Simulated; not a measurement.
Reactions of `C[Te]C(C)=N`.

Calculated with an electronic-structure code (gas phase, PBE0-D4/def2-TZVP geometries, no zero-point term in ΔE). CCSD(T)/CBS adds triple-zeta CCSD(T) − MP2 to the extrapolated MP2 energy (def2 sets, frozen cores). This one scheme is used for every species, atoms too. DFT in def2-TZVPP. No spin–orbit coupling; open shells (•) take unrestricted orbitals. Spin–orbit coupling would lower the free atoms: a little for C; strongly for Te. def2 core potentials past Kr. Bonds to As, Cd, Mo, Te are less sure, by a few kJ/mol each and by 10 to 20 or more in all where they break to atoms, as the def2 sets lack core-valence functions. Scalar relativity is left out up to krypton. One conformer a species, not always the lowest.

```
                                                                                            reaction  CCSD(T)/CBS(def2) (kcal/mol)
                                              `C[Te]C(C)=N` + `O[SiH2]F` → `C[Te][SiH](O)F` + `CC=N`                         -15.9
                                                  `C[Te]C(C)=N` + `O[AsH2]` → `C[Te][AsH]O` + `CC=N`                         -19.9
                                  `C[Te]C(C)=N` + `C[N](C)[Cd][SH]` → `C[S][Cd][N](C)C` + `C[Te]C=N`                          13.6
                                                      `C[Te]C(C)=N` → `[CH2]` (triplet) + `C[Te]C=N`                         111.2
                                                              `C[Te]C(C)=N` → 3 C• + 7 H• + N• + Te•                             ?
                                                           `C[Te]C(C)=N` + `BC` → `CB[Te]C` + `CC=N`                             ?
                                                                       `C[Te]C(C)=N` → `C=C(N)[Te]C`                           5.6
                                                           `C[Te]C(C)=N` + `CC` → `CC[Te]C` + `CC=N`                             ?
`C[Te]C(C)=N` + `[OH][Mo]([OH])([F])([F])([F])[F]` → `C[O][Mo]([OH])([F])([F])([F])[F]` + `C[Te]C=N`                          10.0
                                                                      `C[Te]C(C)=N` → `C/C=N\C[TeH]`                          12.2
```

(1) Fill in the missing values. (Estimate.)

Largest T1 diagnostic: 0.025, for `[OH][Mo]([OH])([F])([F])([F])[F]`.

Answers

(1) Computed: `C[Te]C(C)=N` → 3 C• + 7 H• + N• + Te•: +1064.0 kcal/mol; `C[Te]C(C)=N` + `BC` → `CB[Te]C` + `CC=N`: -23.3 kcal/mol; `C[Te]C(C)=N` + `CC` → `CC[Te]C` + `CC=N`: +4.6 kcal/mol.

Wall times of runs on species here (3 to 15 atoms): PBE0-D4/def2-TZVPP single point (18 runs), 0.5 to 21 s each on 2 to 4 threads, plus one NVIDIA H100 GPU for 4 of the runs; CCSD(T)/def2-TZVPP single point (18 runs), 1 s to 16 min each on 2 to 4 threads, plus one NVIDIA H100 GPU for 4 of the runs; PBE0-D4/def2-TZVP relaxation (18 runs), 2.4 s to 3 min each on 2 to 4 threads, plus one NVIDIA H100 GPU for 4 of the runs; PBE0-D4/def2-TZVP vibrational analysis (11 runs), 1.9 s to 3.5 min each on 2 to 4 threads, plus one NVIDIA H100 GPU for 3 of the runs. They ran on various AMD EPYC and Arm Neoverse processors (where recorded). Some hosts and some GPUs were shared, and the program was a development build.
